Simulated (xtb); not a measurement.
The xtb input:
```
$ xtb mol.xyz --gfn 2 --uhf 1 --gbsa toluene --json

# file mol.xyz
14

C      2.36069093    -0.21824476     0.05084697
C      0.98821196    -0.09135973     0.02128512
C      0.36211980     1.18191722    -0.09473152
C     -1.00389933     1.29830754    -0.12331928
C     -1.81299592     0.16761062    -0.03905016
C     -1.22914590    -1.09186356     0.07522167
C      0.13502389    -1.22787791     0.10543951
H      3.00174025     0.64238924    -0.01294849
H      2.82985766    -1.18151771     0.13855539
H      0.98887353     2.05936443    -0.16014177
H     -1.46011120     2.27413088    -0.21190846
H     -2.88758400     0.26695578    -0.06219573
H     -1.85980917    -1.96720581     0.14040063
H      0.58700044    -2.20505324     0.19408455
```

Problem. What does this run give for the dipole moment, partial charges in atom order, total energy?

Solution. 
```yaml
dipole_moment: 0.07 D
partial_charges_in_atom_order: C1 -0.10, C2 0.02, C3 -0.04, C4 -0.03, C5 -0.03, C6 -0.03, C7 -0.04, H8 0.04, H9 0.04, H10 0.03, H11 0.03, H12 0.03, H13 0.03, H14 0.03
total_energy: -18.4847 Eh
```
